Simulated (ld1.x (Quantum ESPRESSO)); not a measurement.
PBE TM dataset for praseodymium, fully relativistic all-electron reference.

```json
{"Element": "Pr (Z = 59)", "Generator": "ld1.x (Quantum ESPRESSO) 7.5", "Type": "norm-conserving Troullier–Martins (Kleinman–Bylander form)", "Functional": "PBE", "Relativity": "fully relativistic", "Frozen core": "[Kr] 4d10 5s2", "Valence charge": "11", "Reference configuration": "4f3 5p6 5d0 6s1 6p0 (charge +1)", "Partial waves": "6s (bound): rc 3.95 bohr; 5p (bound): rc 2.20 bohr; 5d (bound, empty): rc 3.10 bohr; 4f (bound): rc 1.85 bohr", "Local potential": "all-electron potential smoothed inside 3.20 bohr (lloc = -1)", "Core correction": "a·sin(br)/r model core inside 1.85 bohr"}
```

Open shells are filled in proportion to 2j + 1 (rel_dist='average').

All-electron outer shells of the reference configuration (PBE, scalar-relativistic, ld1.x):

| shell | level (eV) | outermost node (bohr) | outermost maximum (bohr) |
| --- | --- | --- | --- |
| 4d | -116.28 | 0.30 | 0.64 |
| 5s | -44.88 | 0.74 | 1.35 |
| 5p | -27.32 | 0.79 | 1.53 |
| 6s | -8.08 | 1.80 | 3.61 |
| 5d | -7.34 | 0.90 | 2.19 |
| 4f | -7.03 | – | 0.69 |
| 6p | -5.20 | 2.14 | 4.53 |

(1) Estimate the cutoffs (Ry, on a coarse ladder) from which the occupation-weighted sum of valence levels, in a spherical-Bessel basis at the reference potential, stays within 10 and 1 mRy of its value at 400 Ry.

(2) Does the potential have ghost states?

(3) Which valence shell sets the plane-wave cutoff?

Answers

(1) 110 Ry and 140 Ry.

(2) Ghost state, extra bound levels that the all-electron valence spectrum of the same l lacks: s at -11.4 eV. A true bound ghost makes a file unfit for plane-wave use.

(3) 4f: its level needs 120 Ry to come within 1 mRy, against 25 Ry for 5p.

Its largest configuration-test error is -165 meV (4f4 5p6 5d0 6s0 6p0). 1 of 7 tests not solved or not reliable. Not counted: 4f2 5p6 5d1 6s2 6p0 (solver errors, printed error -860 eV).

The run behind this took 3.7 s of wall time on one thread (processor not recorded).
